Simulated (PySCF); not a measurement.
A side-by-side comparison of computed properties.

First species: RuCp(CO)2Et, C₉H₁₀O₂Ru (singlet state).
SMILES: `C[CH2][Ru+]1234(<-[C-]#[O+])(<-[C-]#[O+])<-[cH]5[cH]->1[cH]->2[cH-]->3[cH]->45`

Second species: trans-Ge(PH3)2Cl4.
SMILES: `[PH3]->[Ge](<-[PH3])([Cl])([Cl])([Cl])[Cl]`

Levels: PBE0/def2-SVPD for HOMO energy, LUMO energy, HOMO–LUMO gap and static isotropic polarisability; TDDFT PBE0/def2-SVPD for lowest singlet excitation; TDA PBE0/def2-SVPD for lowest triplet excitation (Tamm–Dancoff). Geometries: PBE0-D3(BJ)/def2-SVP. Each species is one conformer at its optimised geometry, gas phase (atoms past krypton carry core potentials, spin–orbit coupling is left out). Electronic properties by PySCF.

```json
{"property": "HOMO energy", "column X": "-7.59 eV", "column Y": "-6.66 eV"}
{"property": "LUMO energy", "column X": "-2.50 eV", "column Y": "-0.76 eV"}
{"property": "HOMO–LUMO gap", "column X": "5.09 eV", "column Y": "5.90 eV"}
{"property": "lowest singlet excitation", "column X": "3.81 eV", "column Y": "4.29 eV"}
{"property": "lowest triplet excitation (Tamm–Dancoff)", "column X": "3.58 eV", "column Y": "3.93 eV"}
{"property": "static isotropic polarisability", "column X": "147.5 au", "column Y": "138.9 au"}
```

(1) Which column belongs to which species?

(2) How does each property change from the first species to the second?

Answers

(1) Column X is the second species and column Y the first. The first has 22 atoms and 124 electrons, the second 13 and 136.

(2) HOMO energy -0.93 eV; LUMO energy -1.74 eV; HOMO–LUMO gap -0.81 eV; lowest singlet excitation -0.48 eV; lowest triplet excitation (Tamm–Dancoff) -0.35 eV; static isotropic polarisability +8.6 au.

On the first: In wavenumbers S1 is 34600 cm⁻¹ (1 eV = 8065.54 cm⁻¹). No computed singlet falls in the visible range (750 to 380 nm, 1.65 to 3.26 eV); S1 lies 1.03 eV above its blue end. Atoms past krypton carry effective core potentials; spin–orbit coupling is left out.

On the second: The polarisability is 21.86 Å³ as a volume (1 au = 0.148185 Å³), or 1.08 au for each of the 136 electrons. The vertical singlet–triplet gap S1 − T1 is 0.23 eV (TDDFT singlet less Tamm–Dancoff triplet; S1: HOMO→LUMO, weight 0.99; T1: HOMO→LUMO, weight 0.98). Relativistic effects, spin–orbit coupling among them, are left out although an element past zinc is present.

Timing: of two timed runs behind this (TDDFT PBE0/def2-SVPD; inputs of 13 to 22 atoms), the shorter took 2.2 min of wall time and the longer 3.9 min, on 1 to 2 threads of Intel Xeon Platinum 8259CL or Intel Xeon at 2.5 GHz. The hosts were shared with other jobs, which can slow a run.
